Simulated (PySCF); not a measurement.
**Nuclear quadrupole coupling in `CC#C[Si]1(C#N)[SiH2]C[SiH2]1`**

Species: C5H9NSi3.
Structure used (GFN2-xTB), in Å, numbered top down from 1:
```
atom  x, y, z in Å
C1     3.9631   -0.0219   -1.0396
C2     2.6373   -0.0163   -0.4661
C3     1.5343   -0.0140    0.0233
Si4   -0.1724   -0.0060    0.7269
C5     0.2111   -0.0282    2.5584
N6     0.4035   -0.0412    3.6894
Si7   -1.8221   -1.5239    0.0122
C8    -2.8987    0.0291   -0.4033
Si9   -1.7972    1.5541    0.0482
H10    4.0691   -0.8602   -1.7285
H11    4.1379    0.9071   -1.5822
H12    4.7083   -0.1151   -0.2497
H13   -2.4771   -2.4141    0.9756
H14   -1.5373   -2.3245   -1.1845
H15   -3.2017    0.0427   -1.4502
H16   -3.8322    0.0314    0.1601
H17   -2.4374    2.4348    1.0303
H18   -1.4971    2.3726   -1.1321
```

Field gradients from the PBE0/pcSseg-1 density (PySCF, non-relativistic), principal values in atomic units, ordered |Vxx| ≤ |Vyy| ≤ |Vzz|:

```csv
atom,Vxx,Vyy,Vzz
N6,0.5610,0.5633,-1.1243
```

Task: Find the asymmetry η = (Vxx − Vyy)/Vzz and the couplings χ = eQV/h (234.96 MHz × Q in barn × V in au), with Q(14N) = 0.02044 b.

Result: 
| atom | environment | nucleus | η | χzz (MHz) | χxx (MHz) | χyy (MHz) |
| --- | --- | --- | --- | --- | --- | --- |
| N6 | cyano nitrogen | 14N | 0.00 | -5.40 | 2.69 | 2.71 |

The gradient is axial or nearly so (η below 0.05) at N6. 

Task: What is Vzz at N6 in SI units (1 au = 9.71736 × 10²¹ V/m²)?

Result: -1.1243 au = -10.926 × 10²¹ V/m².

Task: What couplings would deuterons (Q(2H) = 0.00286 b) have in place of the hydrogens, at this geometry?

Result: 
```json
{"atom": "H10", "bonded to": "C1", "bond length (Å)": "1.090", "Vzz (au)": "0.3069", "η": "0.03", "χzz (kHz)": "206"}
{"atom": "H11", "bonded to": "C1", "bond length (Å)": "1.090", "Vzz (au)": "0.3072", "η": "0.03", "χzz (kHz)": "206"}
{"atom": "H12", "bonded to": "C1", "bond length (Å)": "1.090", "Vzz (au)": "0.3069", "η": "0.03", "χzz (kHz)": "206"}
{"atom": "H13", "bonded to": "Si7", "bond length (Å)": "1.466", "Vzz (au)": "0.1617", "η": "0.02", "χzz (kHz)": "109"}
{"atom": "H14", "bonded to": "Si7", "bond length (Å)": "1.468", "Vzz (au)": "0.1611", "η": "0.02", "χzz (kHz)": "108"}
{"atom": "H15", "bonded to": "C8", "bond length (Å)": "1.090", "Vzz (au)": "0.3237", "η": "0.01", "χzz (kHz)": "218"}
{"atom": "H16", "bonded to": "C8", "bond length (Å)": "1.090", "Vzz (au)": "0.3228", "η": "0.01", "χzz (kHz)": "217"}
{"atom": "H17", "bonded to": "Si9", "bond length (Å)": "1.466", "Vzz (au)": "0.1616", "η": "0.02", "χzz (kHz)": "109"}
{"atom": "H18", "bonded to": "Si9", "bond length (Å)": "1.467", "Vzz (au)": "0.1614", "η": "0.02", "χzz (kHz)": "108"}
```

Geometry: GFN2-xTB; no solvent, vibrations or thermal averaging. GFN2-xTB bond lengths can be off by several hundredths of an ångström, more for odd bonds, and the gradients follow them. With a basis this small, the couplings can be 20 % off.

These values come from a run that also computed NMR shieldings. On one thread of an Arm Neoverse V2, no GPU (shared host), this took 56 s (with the writing of density and orbital grids) and 1.1 GiB of memory at its peak.
